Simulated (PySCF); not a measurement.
**Bond energies at r²SCAN/def2-SVP beside a composite method**

PySCF, lowest determinants of a PBE0 search. The composite is CCSD(T) extrapolated to the basis-set limit from two correlation-consistent sets, with core-valence (CV) and scalar-relativistic (SR) terms as its label shows; it has no spin–orbit coupling and nothing beyond (T).

| species | state (unpaired electrons) | De r²SCAN (eV) | De composite (eV) | composite | dissociates to |
| --- | --- | --- | --- | --- | --- |
| BS | doublet (σ ↑) | 6.31 | 5.84 | CCSD(T)/CBS(TQ)+CV+SR | B + S |
| PbBr | doublet (π ↑) | 3.46 | 3.33 | CCSD(T)/CBS(DT) | Pb + Br |
| AlS | doublet (σ ↑) | 4.43 | 4.25 | CCSD(T)/CBS(TQ)+CV+SR | Al + S |
| SrCl | doublet (σ ↑) | 4.69 | 4.19 | CCSD(T)/CBS(DT) | Sr + Cl |
| At2 | singlet (closed shell) | 1.70 | 1.81 | CCSD(T)/CBS(TQ) | At + At |
| NaI | singlet (closed shell) | 3.37 | 3.34 | CCSD(T)/CBS(DT)+CV | Na + I |
| SrH | doublet (σ ↑) | 1.99 | 1.74 | CCSD(T)/CBS(DT) | Sr + H |
| SrCa | singlet (closed shell) | 0.23 | 0.11 | CCSD(T)/CBS(DT) | Sr + Ca |

Task: Does r²SCAN bind more or less than the composite, by how much on average, and where is the difference largest?

Result: r²SCAN/def2-SVP binds more on average, method and basis taken together: the mean signed difference is +0.20 eV and the mean absolute one 0.22 eV; it is largest for SrCl (+0.50 eV).

The molecules are drawn from runs that passed checks on state, spin purity and fit, so the hardest cases are missing and the errors look smaller than over all diatomics.

Correlated steps freeze the inner cores (6 to 19 orbitals); shallow outer-core shells are correlated. Closed-shell solutions of metal pairs were not tested for spin polarisation, which can lower them a little. Weak bonds: SrCa. Basis-set superposition, not corrected here, can be much of De in a small basis, most of all at correlated wavefunction levels. Functionals without a dispersion term scatter widely for such bonds, and LDA overbinds them. Spin–orbit coupling is left out, which matters for elements this heavy, above all for dissociation energies. Where the molecule has an RHF reference, its open-shell atoms are computed with UHF. The CCSD T1 diagnostic is raised in AlS, a sign that a single reference may not be enough there. States were picked by a PBE0 search and need not be the measured ground states.
